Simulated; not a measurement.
The protactinium ion Pa+, configuration [Rn] 5f2 7s2 (the NIST ground configuration).

Calculated with a radial shooting solver on a logarithmic mesh with Libxc functionals: Dirac Kohn-Sham, PBE, spin-unpolarised, spherical densities, point nucleus; open shells are shared between the two j in proportion to 2j + 1.

Energy parts (eV):
part                       energy
total                  -742920.06
kinetic                 906409.12
electron-nucleus      -1913597.60
Hartree                 277028.19
exchange-correlation    -12759.76

Orbitals (lengths in bohr, moments of r in powers of bohr; r(max) is where P^2 peaks):
orbital      occ.  eigenvalue (eV)      <r^2>    r(max)      <r>
1s1/2           2        -112801.1  0.0002695  0.008271  0.01386
2s1/2           2        -20983.69   0.003980   0.04933  0.05744
2p1/2           2        -20221.45   0.002751   0.03532  0.04660
2p3/2           4        -16593.85   0.003918   0.04413  0.05670
3s1/2           2        -5281.248    0.02575    0.1392   0.1495
3p1/2           2        -4936.139    0.02317    0.1290   0.1406
3p3/2           4        -4102.715    0.02932    0.1465   0.1588
3d3/2           4        -3556.332    0.02203    0.1128   0.1370
3d5/2           6        -3386.371    0.02367    0.1174   0.1424
4s1/2           2        -1340.636     0.1198    0.3101   0.3256
4p1/2           2        -1185.906     0.1198    0.3062   0.3242
4p3/2           4        -969.8807     0.1476    0.3404   0.3605
4d3/2           4        -723.4663     0.1476    0.3284   0.3579
4d5/2           6        -683.6436     0.1566    0.3383   0.3688
4f5/2           6        -360.1485     0.1518    0.2888   0.3597
4f7/2           8        -349.8840     0.1563    0.2931   0.3651
5s1/2           2        -300.4746     0.5210    0.6472   0.6826
5p1/2           2        -241.1071     0.5689    0.6672   0.7117
5p3/2           4        -190.8741     0.7023    0.7390   0.7910
5d3/2           4        -104.2796     0.9033    0.8027   0.8916
5d5/2           6         -96.8789     0.9620    0.8265   0.9201
5f5/2    0.857143          -9.7819      2.938     1.102    1.535
5f7/2     1.14286          -9.0620      3.139     1.125    1.583
6s1/2           2         -52.6973      2.545     1.386    1.510
6p1/2           2         -35.7042      3.204     1.516    1.689
6p3/2           4         -27.4442      4.138     1.706    1.918
7s1/2           2          -9.7338      15.81     3.374    3.763

The highest occupied level is 5f7/2 at -9.062 eV. The density falls to 0.001 e/bohr^3 at r = 5.03 bohr. Summed over all electrons, <r^2> = 85.38 bohr^2, which gives a Langevin (diamagnetic) susceptibility term of -67.6 x 10^-6 cm^3/mol.

Cost: the calculation behind this took 0.3 s (wall time) on one thread (processor not recorded).
